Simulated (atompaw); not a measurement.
# magnesium PAW (atompaw): all-electron and pseudo phase curves

| Property | Result |
| --- | --- |
| Element | magnesium |
| Generator | atompaw 4.2.0.5 |
| Type | PAW |
| Functional | PBE |
| Relativity | scalar-relativistic |
| Frozen core | [Ne] |
| Valence charge | 2 |
| Reference configuration | 3s2 3p0 |
| Partial waves | 3s (bound); 3s channel at 1.9 Ry; 3p (bound, empty); 3p channel at 1.5 Ry; 3d channel at 0.3 Ry |
| Local potential | troulliermartins scheme with l = 3 at 1 Ry, radius 2.05 bohr |
| Core correction | smooth core density matched at 2.70 bohr |
| Augmentation charge | besselshape compensation charge, radius 2.25 bohr; PAW radius 3.00 bohr; waves and projectors: bloechl |

The phase is arctan(r·u′/u) with u = r·R(r), unwrapped; energies in Ry, scanned from -2 to 5 Ry. A pole is an energy at which the radial function vanishes at the test radius. The pseudo phase is shifted by a multiple of π to meet the all-electron one at the reference energy, and phase errors are pseudo minus all-electron; the curves can meet again beyond the range given. Levels narrower than the energy grid can be missing from the lists of poles.

Task: For each channel, where are the poles, and over which energies does the pseudopotential scatter like the atom?

Result:

```csv
channel,radius (bohr),reference energy (Ry),"poles, all-electron","poles, pseudo",unbroken range about the reference energy with phases within 0.05 rad,phase error 1 Ry above the reference energy (rad)
s,3.00,-0.35,0.71,"0.70, 4.47",below 2.8,-0.001
p,3.00,-0.10,1.37,1.37,below 3.1,-0.000
d,3.00,0.30,2.01,2.04,below 3.1,+0.004
```

Phases in the s channel:

```csv
E (Ry),all-electron,pseudo
-2.00,1.281,1.280
-1.76,1.250,1.249
-1.52,1.208,1.207
-1.28,1.145,1.144
-1.04,1.041,1.041
-0.80,0.841,0.840
-0.56,0.361,0.360
-0.32,-0.547,-0.547
-0.08,-1.119,-1.119
0.16,-1.356,-1.356
0.40,-1.477,-1.478
0.64,-1.554,-1.554
0.88,-1.610,-1.611
1.12,-1.658,-1.658
1.36,-1.703,-1.704
1.60,-1.751,-1.751
1.84,-1.808,-1.808
2.08,-1.883,-1.884
2.32,-1.997,-1.999
2.56,-2.197,-2.207
2.80,-2.614,-2.662
3.04,-3.367,-3.485
3.28,-3.968,-4.071
3.52,-4.253,-4.335
3.76,-4.397,-4.473
4.00,-4.483,-4.564
4.24,-4.540,-4.637
4.48,-4.582,-4.715
4.72,-4.613,-4.852
4.96,-4.639,-5.613
```

Run time: the atompaw run behind this took 1.4 s (wall time) on one thread (processor not recorded).
